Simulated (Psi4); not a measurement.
The Psi4 input:
```
memory 2 GB

molecule mol {
-1 1
C    -0.011093   -0.010052    0.658198
Cl    0.000761    1.668324   -0.051984
Cl    4.358168   -2.476762   -1.513874
Cl   -1.442173   -0.832488   -0.114495
}

set {
  basis 6-31g**
  reference rhf
  stability_analysis check
  scf_type pk
}

energy('scf')
print_variables()
```

Problem. What does this run give for the number of basis functions, nuclear repulsion energy, total energy?

Solution. 
```json
{
  "number_of_basis_functions": "72",
  "nuclear_repulsion_energy": "171.4811 Eh",
  "total_energy": "-1416.2295 Eh"
}
```

This is the CCl3− anion with one C–Cl bond stretched to three times its length, so the energy isn't that of the relaxed ion. The basis has no diffuse functions, which anions need for reliable energies.

Problem. Roughly what does it cost on one core?

Solution. very roughly 12 core-seconds.
